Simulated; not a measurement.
Species: Be I. Configuration: [He] 2s2. Calculated with a radial shooting solver on a logarithmic mesh with Libxc functionals: scalar-relativistic Kohn-Sham, PBE, spin-unpolarised, spherical densities, point nucleus.

X-ray form factor f0, the Fourier transform of the density (f0(0) = 4):

| sin(theta)/lambda (1/angstrom) | f0 (electrons) |
|---|---|
| 0.05 | 3.715 |
| 0.1 | 3.086 |
| 0.15 | 2.483 |
| 0.2 | 2.070 |
| 0.25 | 1.828 |
| 0.3 | 1.687 |
| 0.4 | 1.513 |
| 0.5 | 1.355 |
| 0.6 | 1.188 |
| 0.8 | 0.870 |
| 1 | 0.619 |
| 1.25 | 0.402 |
| 1.5 | 0.264 |
| 2 | 0.121 |

The calculation behind this took 0.04 s of wall time on one thread (processor not recorded).
